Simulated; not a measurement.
The palladium ion Pd4.5+, configuration [Kr] 4d(up 3.5, down 2) (fractional occupations, a model configuration). Method: scalar-relativistic Kohn-Sham, r2SCAN, spin-polarised, spherical densities, finite nucleus; meta-GGA in the generalised Kohn-Sham scheme; Fermi nuclear charge, rms radius 4.5318 fm; computed with a radial shooting solver on a logarithmic mesh with Libxc functionals.

Radial electron density D(r) = 4 pi r^2 rho(r):

r (bohr),D(r) (e/bohr),spin D(r)
0.002097,4.203,-0.0000512
0.002709,6.434,-0.0000783
0.003528,9.812,-0.000119
0.004593,14.63,-0.000177
0.005981,21.17,-0.000254
0.007726,29.21,-0.000348
0.01006,38.79,-0.000459
0.0131,48.41,-0.000572
0.01692,55.70,-0.000664
0.02204,58.80,-0.000725
0.02869,56.57,-0.000707
0.03706,51.91,-0.000332
0.04826,50.77,0.00178
0.06284,58.30,0.0102
0.08183,70.27,0.0363
0.1057,73.50,0.0954
0.1376,61.90,0.204
0.1792,49.34,0.334
0.2315,52.23,0.390
0.3015,58.98,0.266
0.3925,46.60,0.0366
0.5071,24.79,0.0454
0.6603,15.42,0.559
0.8597,16.59,1.30
1.119,13.37,1.46
1.446,6.624,0.970
1.883,1.960,0.370
2.452,0.3451,0.0746
3.167,0.03433,0.00738
4.124,0.001299,0.000245

D(r) has 4 maxima, at r = 0.0224, 0.0984, 0.299, 0.874 bohr, and minima at 0.0442, 0.194, 0.682 bohr, inside which lie 2.01, 11.15, 29.08 electrons.

Time and hardware: the calculation behind this needed 0.15 s (wall time) on one thread (processor not recorded).
